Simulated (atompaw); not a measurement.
**sulfur: PAW (atompaw) pseudisation with LDA (PW92), scalar-relativistic reference atom.**

atompaw 4.2.0.5 input, output lines left out:

```
S 16
LDA-PW scalarrelativistic loggrid 1500 logderivrange -18 5 576
3 3 0 0 0 0
3 0 1.75
3 1 4.25
0 0 0
c
v
v
v
v
1
0.75 0.54 0.65 0.75
n
n
custom polynom vanderbiltortho sinc
bessel
0.75
0.75
0.55
0.70
```

All-electron outer shells of the reference configuration (LDA (PW92), scalar-relativistic, ld1.x):

```json
{"shell": "1s", "level (eV)": "-2397.55", "outermost node (bohr)": "–", "outermost maximum (bohr)": "0.06"}
{"shell": "2s", "level (eV)": "-211.15", "outermost node (bohr)": "0.13", "outermost maximum (bohr)": "0.39"}
{"shell": "2p", "level (eV)": "-156.86", "outermost node (bohr)": "–", "outermost maximum (bohr)": "0.33"}
{"shell": "3s", "level (eV)": "-17.45", "outermost node (bohr)": "0.60", "outermost maximum (bohr)": "1.40"}
{"shell": "3p", "level (eV)": "-7.25", "outermost node (bohr)": "0.58", "outermost maximum (bohr)": "1.59"}
```

Does the generator finish with these settings?

Yes, a potential is produced.

Estimate the cutoffs (Ry, on a coarse ladder) from which the occupation-weighted sum of valence levels, in a spherical-Bessel basis at the reference potential, stays within 10 and 1 mRy of its value at 400 Ry.

over 300 Ry and over 300 Ry.

What does a ghost test show?

No extra level below or beside the all-electron valence levels (s, p, d, f tested).

Is the overlap operator S = 1 + Σ q|β⟩⟨β| positive definite (Bessel basis up to 400 Ry)?

Yes: its lowest eigenvalue is 0.61 (p channel).

Which valence shell sets the plane-wave cutoff?

2p: its level needs over 300 Ry to come within 1 mRy, against 140 Ry for 3p.

Time and hardware: the atompaw run behind this took 1.4 s of wall time on one thread (processor not recorded).
